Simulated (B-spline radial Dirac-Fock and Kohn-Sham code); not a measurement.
# X-ray scattering factor of U

System: the U atom, 1s2 2s2 2p6 3s2 3p6 3d10 4s2 4p6 4d10 4f14 5s2 5p6 5d10 5f3 6s2 6p6 6d3 (an excited configuration).

These are calculated numbers from a radial finite-basis atomic code; the model is relativistic Hartree-Fock (Dirac-Fock) wave functions, averaged over the configuration. f₀ is the Fourier transform of the spherical electron density, S the Waller-Hartree incoherent function, and s = sin θ/λ.

```
s (Å⁻¹)      f₀       S
      0  92.000   0.000
   0.05  90.249   2.172
    0.1  86.307   5.768
   0.15  81.713   9.112
    0.2  77.056  12.255
   0.25  72.604  15.228
    0.3  68.497  18.045
   0.35  64.767  20.667
    0.4  61.385  23.057
   0.45  58.292  25.232
    0.5  55.437  27.253
    0.6  50.295  31.031
    0.7  45.792  34.575
    0.8  41.863  37.881
    0.9  38.443  40.934
      1  35.448  43.716
    1.1  32.788  46.210
    1.2  30.388  48.425
    1.4  26.193  52.196
    1.6  22.696  55.416
    1.8  19.880  58.323
      2  17.708  61.005
    2.5  14.338  66.874
      3  12.293  71.475
    3.5  10.493  74.872
      4   8.819  77.406
      5   6.374  81.020
      6   5.134  83.531
```

f₀ starts at the number of electrons, 92, and has fallen to half at s ≈ 0.70 Å⁻¹. The sum of ⟨r²⟩ over the electrons is 104.6 bohr². It fixes the forward electron scattering factor, f_e(0) = (a₀/3)Σ⟨r²⟩ = 18.445 Å.
